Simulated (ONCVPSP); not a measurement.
## LDA (Perdew-Wang 92) ONCV dataset for polonium (Po), scalar-relativistic all-electron reference.

* Element: polonium
* Generator: ONCVPSP 4.0.1
* Type: optimised norm-conserving Vanderbilt (ONCV)
* Functional: LDA (Perdew-Wang 92)
* Relativity: scalar-relativistic
* Frozen core: [Xe] 4f14
* Valence charge: 16
* Reference configuration: 5d10 6s2 6p4
* Partial waves: 6s: rc 1.95 bohr, ncon 3, nbas 7, qcut 2.7 1/bohr, 2 projectors, debl 2.9 Ha; 6p: rc 1.00 bohr, ncon 4, nbas 7, qcut 9.7 1/bohr, 1 projector; 5d: rc 1.30 bohr, ncon 4, nbas 7, qcut 8.1 1/bohr, 3 projectors, debl 1.9 Ha
* Local potential: polynomial inside 0.95 bohr (lpopt 3, dvloc0 -1 Ha)
* Core correction: Teter function, fcfact 4.25, rcfact 1.35

Problem. Is a potential produced?

Solution. No. ONCVPSP 4.0.1 stopped with "oncvpsp: lschvkbb ERROR 2 1 100": the bound-state solver with the separable projectors failed. The 6p radius of 1.00 bohr lies inside the outermost node of the all-electron wave at 1.11 bohr.

The ONCVPSP run behind this lasted 1.6 s of wall time on one thread (processor not recorded).
